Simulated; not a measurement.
Reaction (formal exchange of groups at a C–N bond): `CN([SiH3])[SiH2]O` + `C=[C](C)[AlH2]` → `C=[C](C)[AlH][CH3]` + `O[SiH2]N[SiH3]`

Calculated with an electronic-structure code (gas phase, PBE0-D4/def2-TZVP geometries, no zero-point term in ΔE). CBS: MP2 limit from def2 TZ/QZ plus the TZ coupled-cluster correction, frozen cores. Functionals use def2-TZVPP. B3LYP here is the variant with VWN-RPA as its local correlation; programs differ in this. One conformer a species, not always the lowest.

`CN([SiH3])[SiH2]O`:

Cartesian coordinates in Å:
```
C -0.235 0.450 -1.483
N -0.247 -0.083 -0.123
Si -1.579 0.399 0.870
Si 1.115 -0.960 0.452
O 2.349 -0.057 1.066
H 0.495 -0.083 -2.099
H 0.017 1.517 -1.510
H -1.212 0.327 -1.961
H -2.860 -0.012 0.229
H -1.434 -0.245 2.197
H -1.630 1.880 1.037
H 0.681 -1.804 1.584
H 1.624 -1.738 -0.711
H 2.917 0.410 0.453
```

`C=[C](C)[AlH2]`:

Z-matrix (Å, degrees):
```
C
C 1 1.501
H 1 1.095 2 111.2
H 1 1.095 2 111.3 3 117.9
H 1 1.095 2 112.0 3 -121.0
Al 2 1.947 1 124.4 3 -59.2
C 2 1.338 1 120.8 3 120.9
H 6 1.588 2 117.3 1 179.8
H 6 1.590 2 121.7 1 -0.2
H 7 1.087 2 122.1 1 -180.0
H 7 1.091 2 122.2 1 0.0
```

`C=[C](C)[AlH][CH3]`:

Cartesian coordinates in Å:
```
C 1.426 1.665 -0.287
C 0.408 0.798 -0.306
C -0.772 1.025 -1.206
Al 0.589 -0.729 0.896
C -0.789 -2.108 1.003
H 1.443 2.559 -0.913
H 2.292 1.522 0.355
H -0.906 0.190 -1.902
H -1.702 1.092 -0.633
H -0.671 1.942 -1.795
H 1.921 -0.784 1.767
H -0.622 -2.823 1.812
H -0.835 -2.678 0.067
H -1.783 -1.669 1.141
```

`O[SiH2]N[SiH3]`:

```xyz
11

O    -1.927    0.100    1.198
Si   -1.167   -0.739    0.005
N     0.537   -0.513   -0.049
Si    1.395    0.917   -0.507
H    -1.668   -0.076    2.104
H    -1.800   -0.220   -1.227
H    -1.370   -2.204    0.171
H     1.092   -1.299    0.256
H     2.078    1.567    0.646
H     0.394    1.856   -1.070
H     2.436    0.613   -1.526
```

(1) Is it downhill or uphill in electronic energy at CCSD(T)/CBS, and by how much? (Best estimate.)

(2) What do these levels give: B3LYP-D4, ωB97X-V, B3LYP, CCSD/def2-TZVPP, MP2/CBS(def2), CCSD/CBS(def2)? (An estimate is asked.)

Largest T1 diagnostic among the species: 0.011.

## Answers

(1) The calculation gave: Downhill: ΔE = -0.91 eV.

(2) Computed: B3LYP-D4 -0.87, ωB97X-V -0.86, B3LYP -0.93, CCSD/def2-TZVPP -0.89, MP2/CBS(def2) -0.94, CCSD/CBS(def2) -0.92 eV.

The D4 term adds +0.06 eV with B3LYP and +0.03 eV with PBE0; it sums over pairs of atoms, weighted by their polarisabilities, and B3LYP, whose exchange is more repulsive, gets the larger term.

Wall times of runs on species here (11 to 14 atoms): PBE0-D4/def2-TZVPP single point (4 runs), 2.2 to 10 s each on 2 to 4 threads, plus one NVIDIA H100 GPU for one of the runs; wB97X-V/def2-TZVPP single point (4 runs), 5.5 to 9.5 s each on 2 to 4 threads, plus one NVIDIA H100 GPU for one of the runs; PBE0-D4/def2-TZVP relaxation (4 runs), 25 s to 1.9 min each on 2 to 4 threads, plus one NVIDIA H100 GPU for one of the runs; PBE0-D4/def2-TZVP vibrational analysis, 2.5 min on 2 threads. They ran on AMD EPYC 7R13 or Arm Neoverse V2. The hosts and some GPUs were shared, and the program was a development build.
